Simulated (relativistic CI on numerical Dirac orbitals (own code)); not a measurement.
## Bh⁵⁺ (6d2) in a crystal field

Calculated by Dirac-Coulomb-Breit CI, separate exchange-only KLI orbitals for each configuration, model QED (radiative potential, 1s self-energy scaled to tabulated hydrogen-like ionisation energies), valence Slater integrals scaled by 0.85, one configuration in a parametric crystal field (own radial code).

Field parameters in Wybourne normalisation: Oh B⁴₀ = 21Dq, B⁴₄ = √(5/14) B⁴₀. The field is a parameter set, without covalency.

S is read from ⟨S²⟩ = S(S + 1).

Levels (cm⁻¹, degeneracy): 0 (2), 1162 (3), 14011 (1), 14034 (3), 16978 (3), 20151 (1), 21420 (2), 25015 (3), 25248 (3), 25671 (1), 26636 (2), 29289 (3).

Question: Which field gives this pattern?
A. Oh, 10Dq = 20100 cm⁻¹
B. Oh, 10Dq = 29000 cm⁻¹
C. Oh, 10Dq = 37950 cm⁻¹
D. Oh, 10Dq = 11150 cm⁻¹

Answer: D. Oh, 10Dq = 11150 cm⁻¹, ground level with S = 0.92.
